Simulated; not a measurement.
Breaking the Se4–H5 bond in GaH3Se (SMILES [GaH2][SeH]) (multiplicity 1 held, fragments rigid). Energies count from the point at 1.471 Å.
Geometry at that point (charge 0, multiplicity 1):
```json
[
 {"atom": "Ga", "x (Å)": "0.2749", "y (Å)": "0.0112", "z (Å)": "-1.1530"},
 {"atom": "H", "x (Å)": "-0.8038", "y (Å)": "-0.5760", "z (Å)": "-2.1169"},
 {"atom": "H", "x (Å)": "1.6617", "y (Å)": "0.6037", "z (Å)": "-1.5559"},
 {"atom": "Se", "x (Å)": "-0.3040", "y (Å)": "-0.0284", "z (Å)": "1.1136"},
 {"atom": "H", "x (Å)": "0.9571", "y (Å)": "0.5901", "z (Å)": "1.5522"}
]
```

Restricted levels (R-, RO-) in cc, def2 and unpolarised 6-31G sets keep to the state of the molecule at rest. Active spaces are followed from a long bond inwards. Curves can end on different states.

Correlated levels freeze the cores. Filled d and f shells under p-block atoms count as core.

The values were computed with an electronic-structure code (Gaussian orbitals). Values without a source in brackets are computed.

R-PBE/cc-pVTZ gives 469.8 kJ/mol for the energy at R = 4.709 Å.

Question: Predict the shift from PBE, with its sign, for: R-r2SCAN/cc-pVTZ, R-B3LYP/cc-pVTZ, R-wB97X-V/cc-pVTZ, R-MP2/cc-pVTZ, R-CCSD(T)/cc-pVTZ, SC-NEVPT2 on CASSCF(4,3)/cc-pVTZ, FIC-MRCISD+Q on CASSCF(4,3)/cc-pVTZ.

Answer: R-r2SCAN/cc-pVTZ 38.3; R-B3LYP/cc-pVTZ 46.5; R-wB97X-V/cc-pVTZ 188.9; R-MP2/cc-pVTZ -45.3; R-CCSD(T)/cc-pVTZ -168.9; SC-NEVPT2 on CASSCF(4,3)/cc-pVTZ -142.1; FIC-MRCISD+Q on CASSCF(4,3)/cc-pVTZ -129.3 kJ/mol. 3 of 7 lie above PBE; the widest gap is to R-wB97X-V/cc-pVTZ. At this stretch R-CCSD(T) falls below both multireference levels, which is a failure of coupled cluster on a closed-shell reference and not the bond's true energy.

Doubts at one or more of the structures used: a restricted determinant that unrestricted orbitals would lower (R-PBE/cc-pVTZ, R-r2SCAN/cc-pVTZ, R-B3LYP/cc-pVTZ, R-wB97X-V/cc-pVTZ, R-MP2/cc-pVTZ, R-CCSD(T)/cc-pVTZ); other coupled-cluster roots lie near (R-CCSD(T)/cc-pVTZ); T1 above 0.05 (R-CCSD(T)/cc-pVTZ); active orbitals that take no part (SC-NEVPT2 on CASSCF(4,3)/cc-pVTZ, FIC-MRCISD+Q on CASSCF(4,3)/cc-pVTZ).

The program is an electronic-structure code.
